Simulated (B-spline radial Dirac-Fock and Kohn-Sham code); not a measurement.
# Ionisation cross sections of Bi⁺ by electron impact

System: the Bi⁺ ion, [Xe] 4f14 5d10 6s2 6p2.

The run's input, task.json:

```json
{"items": [{
  "Z": 83,
  "q": 1,
  "cfg": [[1, 0, 2], [2, 0, 2], [2, 1, 6], [3, 0, 2], [3, 1, 6], [3, 2, 10], [4, 0, 2], [4, 1, 6], [4, 2, 10], [4, 3, 14], [5, 0, 2], [5, 1, 6], [5, 2, 10], [6, 0, 2], [6, 1, 2]],
  "A": 209,
  "rrms": 5.5211,
  "do": "impact",
  "T": [10.0, 15.0, 20.0, 30.0, 40.0, 50.0, 70.0, 100.0, 150.0, 200.0, 300.0, 500.0, 1000.0, 2000.0, 3000.0, 5000.0, 10000.0, 15000.0, 20000.0, 30000.0, 50000.0, 100000.0, 200000.0, 300000.0, 1000000.0],
  "ie": 16.703
}]}
```

Launch: `python xray2_run.py task.json out`

Calculated with a radial atomic solver, using the relativistic binary-encounter-Bethe (RBEB) model with Dirac-Fock orbital kinetic energies; direct ionisation only. For shells bound by less than 100 eV the term U + B of the denominator is divided by n when n is 3 or more, and by 2 for n = 1, 2 in singly charged ions. Excitation-autoionisation and multiple ionisation are left out; it is a semi-empirical estimate, least reliable for totals near the maximum.

Orbital inputs (open shells are filled statistically over j, and the NIST value is set on the highest orbital of the configuration average):

```tsv
subshell	N	B (eV)	source of B	U (eV)
1s	2	91150.4	Dirac-Fock −ε	128636.3
2s	2	16536.1	Dirac-Fock −ε	31067.1
2p1/2	2	15858.4	Dirac-Fock −ε	30882.9
2p3/2	4	13535.2	Dirac-Fock −ε	21822.8
3s	2	4070.7	Dirac-Fock −ε	9920.3
3p1/2	2	3766.1	Dirac-Fock −ε	9748.0
3p3/2	4	3239.4	Dirac-Fock −ε	7509.1
3d3/2	4	2746.3	Dirac-Fock −ε	7310.6
3d5/2	6	2635.6	Dirac-Fock −ε	6850.4
4s	2	980.6	Dirac-Fock −ε	3255.1
4p1/2	2	847.2	Dirac-Fock −ε	3110.1
4p3/2	4	715.7	Dirac-Fock −ε	2467.2
4d3/2	4	498.7	Dirac-Fock −ε	2229.5
4d5/2	6	473.9	Dirac-Fock −ε	2094.5
4f5/2	6	190.6	Dirac-Fock −ε	1705.5
4f7/2	8	185.0	Dirac-Fock −ε	1660.5
5s	2	190.1	Dirac-Fock −ε	826.1
5p1/2	2	141.8	Dirac-Fock −ε	722.6
5p3/2	4	116.4	Dirac-Fock −ε	564.4
5d3/2	4	45.95	Dirac-Fock −ε	380.3
5d5/2	6	42.74	Dirac-Fock −ε	349.0
6s	2	25.99	Dirac-Fock −ε	129.8
6p1/2	0.67	19.04	NIST ionisation energy + computed splitting	85.84
6p3/2	1.33	16.70	NIST ionisation energy	63.06
```

```tsv
T (eV)	total (b)	K shell (b)	L shell (b)	M shell (b)	N shell (b)	O shell (b)	P shell (b)
20	1.88e+07	–	–	–	–	–	1.88e+07
30	7.56e+07	–	–	–	–	–	7.56e+07
40	1.13e+08	–	–	–	–	–	1.13e+08
50	1.39e+08	–	–	–	–	8.68e+06	1.31e+08
70	1.74e+08	–	–	–	–	3.29e+07	1.41e+08
100	1.88e+08	–	–	–	–	5.26e+07	1.36e+08
150	1.83e+08	–	–	–	–	6.40e+07	1.19e+08
200	1.70e+08	–	–	–	85000	6.61e+07	1.04e+08
300	1.46e+08	–	–	–	762000	6.26e+07	8.22e+07
500	1.12e+08	–	–	–	1.62e+06	5.23e+07	5.85e+07
1000	7.38e+07	–	–	–	2.54e+06	3.63e+07	3.50e+07
2000	4.59e+07	–	–	–	2.79e+06	2.30e+07	2.01e+07
3000	3.42e+07	–	–	1250	2.63e+06	1.71e+07	1.44e+07
5000	2.32e+07	–	–	9900	2.22e+06	1.16e+07	9.39e+06
10000	1.35e+07	–	–	18800	1.56e+06	6.68e+06	5.22e+06
15000	9.75e+06	–	21.4	20400	1.21e+06	4.81e+06	3.71e+06
20000	7.75e+06	–	123	20100	1.00e+06	3.81e+06	2.91e+06
30000	5.61e+06	–	276	18400	759000	2.75e+06	2.08e+06
50000	3.78e+06	–	396	15300	531000	1.85e+06	1.39e+06
100000	2.31e+06	0.173	435	11200	335000	1.12e+06	836000
200000	1.53e+06	2.19	406	8340	227000	745000	550000
300000	1.27e+06	3.33	388	7280	191000	620000	456000
1e+06	983000	6.54	391	6240	151000	478000	348000
```

On this grid the total peaks at 100 eV with 1.88 × 10⁻¹⁶ cm², about 6.0 times the lowest threshold.
